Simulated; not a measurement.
The same path of C$_{2}$H$_{4}$BClO$_{2}$ (10 atoms, charge 0, multiplicity 1) was run twice with different band settings. Lost on the way: C2–H8. Made: C3–H8.

Method: RKS PBE-D4/def2-SVP.

Relaxed end points:

```xyz
10
Properties=species:S:1:pos:R:3
O -1.919 -1.237 1.084
C -0.926 -0.394 0.747
C -0.114 -0.467 -0.342
B 0.981 0.583 -0.583
O 1.165 1.627 0.279
Cl 2.056 0.454 -2.021
H -1.975 -1.939 0.403
H -0.827 0.416 1.491
H -0.256 -1.300 -1.054
H 1.896 2.206 -0.003
```

```xyz
10
Properties=species:S:1:pos:R:3
O -1.044 -1.254 1.510
C -0.633 -0.104 1.057
C -0.485 -0.015 -0.408
B 1.006 0.569 -0.606
O 1.570 1.240 0.414
Cl 1.873 0.354 -2.135
H -1.263 -1.903 0.775
H -1.109 0.839 -0.766
H -0.741 -0.927 -1.008
H 0.910 1.150 1.168
```

Common settings: spring 5.0 eV/Å²; optimiser quadratic models (default); start path through a guess of the saddle point; force threshold 0.05 eV/Å; end points relaxed.

| run | movable images | climbing image | iteration limit |
| --- | --- | --- | --- |
| 1 | 9 | yes | 57 |
| 2 | 8 | no | 60 |

What does each run give, and how far can it be trusted?

Run 1: converged after 16 iterations, highest image 2.968 eV above the first end. The profile has 2 maxima (images 2, 7) with wells between them (image 4): this band takes more than one step, which may be the mechanism or a detour left from its start path. Neighbouring images differ by up to 1.3 eV, so the band resolves the path poorly. A vibrational analysis at the climbing image gives one clearly imaginary mode, 1335i cm⁻¹: a first-order saddle point.
Run 2: converged after 18 iterations, highest image 2.685 eV above the first end. The profile has 2 maxima (images 2, 6) with wells between them (image 3): this band takes more than one step, which may be the mechanism or a detour left from its start path. Neighbouring images differ by up to 2.1 eV, so the band resolves the path poorly. No image climbed, so the highest image needn't sit at the top of the path.
The orbitals stay closed-shell, which can raise the energy where a bond breaks towards radicals; this wasn't checked here.

Wall time of the runs: PBE-D4/def2-SVP relaxation (2 runs, 10 atoms), 23 to 48 s each; PBE-D4/def2-SVP vibrational analysis, 70 s; PBE-D4/def2-SVP path search (2 runs, 10 atoms), 4.2 to 4.6 min each. They ran on 2 threads of AMD EPYC 7R43 (Zen 3). Launch command: `dft run input.yaml --threads 2 --pin off --max-ram 3072MiB --backend cpu --events-out ev --progress --plain --runs-dir out`. The times give a sense of scale, and aren't a controlled comparison. The hosts were shared, so the times are rough. The program was a development build.
